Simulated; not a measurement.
Reactions of `FC(F)(F)C(F)(F)C(F)(F)F`.

Computed with an electronic-structure code on PBE0-D4/def2-TZVP structures; ΔE is electronic, products minus reactants. CCSD(T)/CBS is the MP2 limit (def2-TZVPP, def2-QZVPP) plus CCSD(T) − MP2 in def2-TZVPP, frozen cores. This one scheme is used for every species, atoms too. For atomizations the MP2-based limit and the directly extrapolated one differ by several kJ/mol either way, and by 10 to 25 for some Ge, Se and Sn compounds, so smaller differences from it don't rank the levels. DFT in def2-TZVPP. Open shells (•) are unrestricted, without spin–orbit coupling. Spin–orbit coupling would lower the free atoms: a little for C, F. Elements past krypton have def2 core potentials. For Te outer-core shells are correlated without core-valence functions, so the limit isn't a true one: a few kJ/mol of doubt a bond, and 10 to 20 or more in all where bonds break to atoms. One conformer a species, not always the lowest.

```json
{"reaction": "`FC(F)(F)C(F)(F)C(F)(F)F` + fluoromethane → `FCC(F)(F)C(F)(F)C(F)(F)F` + H–F", "ωB97M-V (kJ/mol)": "-7"}
{"reaction": "`FC(F)(F)C(F)(F)C(F)(F)F` → 3 C• + 8 F•", "ωB97M-V (kJ/mol)": "4649"}
{"reaction": "`FC(F)(F)C(F)(F)C(F)(F)F` + `OB(O)[TeH]` → `OB(O)[Te]C(F)(F)F` + `FC(F)C(F)(F)F`", "ωB97M-V (kJ/mol)": "-10"}
{"reaction": "`FC(F)(F)C(F)(F)C(F)(F)F` + `OC(F)(F)F` → `FC(F)(F)OC(F)(F)C(F)(F)F` + trifluoromethane", "ωB97M-V (kJ/mol)": "17"}
```

Give the CCSD(T)/CBS values in the same order. (Estimate.)

The calculation gave: -18, 4610, -15, 18 kJ/mol.

Largest T1 diagnostic: 0.013, for `OB(O)[Te]C(F)(F)F`.

Wall times of runs on species here (2 to 14 atoms): PBE0-D4/def2-TZVPP single point (10 runs), 0.15 to 5.5 s each on 2 to 4 threads, plus one NVIDIA H100 GPU for 4 of the runs; PBE0-D4/def2-TZVP vibrational analysis (9 runs), 1.2 s to 2.9 min each on 2 to 4 threads, plus one NVIDIA H100 GPU for 3 of the runs. They ran on various AMD EPYC and Arm Neoverse processors (where recorded). Some hosts and some GPUs were shared, so the times are rough. The program was a development build.
